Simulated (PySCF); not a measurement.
## Gas-phase XPS of `C/C=C\C[SiH2][SiH2]NC`, computed

Compound: C5H15NSi2.
Structure used (PBE0-D3(BJ)/def2-SVP), in Å, numbered top down from 1:
```xyz
23
C5H15NSi2 angstrom
C     -3.266    0.762    1.367
C     -3.385    0.525   -0.102
C     -2.830   -0.471   -0.809
C     -1.936   -1.554   -0.298
Si    -0.106   -1.133   -0.609
Si     0.489    0.796    0.597
N      2.164    1.169    0.341
C      3.257    0.246    0.527
H     -2.725    1.702    1.571
H     -4.259    0.867    1.833
H     -2.730   -0.043    1.888
H     -3.988    1.253   -0.656
H     -3.007   -0.479   -1.891
H     -2.152   -2.511   -0.802
H     -2.061   -1.726    0.784
H      0.117   -0.901   -2.073
H      0.751   -2.299   -0.207
H      0.093    0.565    2.035
H     -0.288    1.984    0.125
H      2.433    2.143    0.425
H      2.938   -0.774    0.258
H      4.107    0.494   -0.130
H      3.641    0.199    1.566
```

Computed, not measured: delta-SCF UKS SCAN, pcX-2 on the ionised atom, pcseg-1 elsewhere, spin-free X2C in PySCF 2.14.0. Each binding energy is the total energy of the core-ionised species, with the hole localised on one atom, minus that of the ground state; both are solved self-consistently, so orbital relaxation is included.

Question: List the computed XPS lines with their assignment.

Answer: 
```
atom(s)                 bonded to     level  binding energy (eV)  2p1/2 (eV)  above the level's lowest (eV)  count
    Si6             N, 2 H and Si     Si 1s              1846.06           –                          +0.47      1
    Si5             C, 2 H and Si     Si 1s              1845.59           –                           0.00      1
     N7               C, H and Si      N 1s               404.22           –                           0.00      1
     C8                 N and 3 H      C 1s               291.51           –                          +1.70      1
     C1                 C and 3 H      C 1s               290.52           –                          +0.71      1
     C4             C, 2 H and Si      C 1s               290.06           –                          +0.25      1
     C3  C (double bond), C and H      C 1s               290.01           –                          +0.20      1
     C2  C (double bond), C and H      C 1s               289.81           –                           0.00      1
    Si6             N, 2 H and Si  Si 2p3/2               106.26      106.89                          +0.37      1
    Si5             C, 2 H and Si  Si 2p3/2               105.89      106.51                           0.00      1
```

Lowest listed C 1s: C2, bonded to C (double bond), C and H. Highest, 1.70 eV above it: C8, bonded to N and 3 H. The widest gap between neighbouring values is 0.99 eV, between 290.52 and 291.51 eV.

The listed Si 1s values span 0.47 eV, from Si5 (bonded to C, 2 H and Si) to Si6 (bonded to N, 2 H and Si). Summing the Pauling electronegativity differences to the bonded atoms, each weighted by its formal bond order, gives +1.25 for the lowest site and +1.74 for the highest.

Lowest listed Si 2p3/2: Si5, bonded to C, 2 H and Si. Highest, 0.37 eV above it: Si6, bonded to N, 2 H and Si. Summing the Pauling electronegativity differences to the bonded atoms, each weighted by its formal bond order, gives +1.25 for the lowest site and +1.74 for the highest.

Question: Give the binding energy of C 1s of C4 in hartree and in kJ/mol.

Answer: 290.06 eV = 10.6595 Eh = 27987 kJ/mol.

For 2p shells one spin-free hole was relaxed; a mean-field spin–orbit operator and the ground-state splitting of the three 2p orbitals were then diagonalised within the shell. The shell's mean is (2 × 2p3/2 + 2p1/2)/3, and the degeneracies 2j + 1 give areas of 2:1. 2p1/2 minus 2p3/2 (ligand field included): Si 0.62 eV. One conformer (not necessarily the lowest) at the PBE0-D3(BJ)/def2-SVP geometry, without solvent, vibrations or thermal averaging.

Time: 7.7 min wall; peak memory 0.84 GiB. Hardware: one thread of an Arm Neoverse N1, shared host with 64 logical CPUs at a one-minute load of 56.
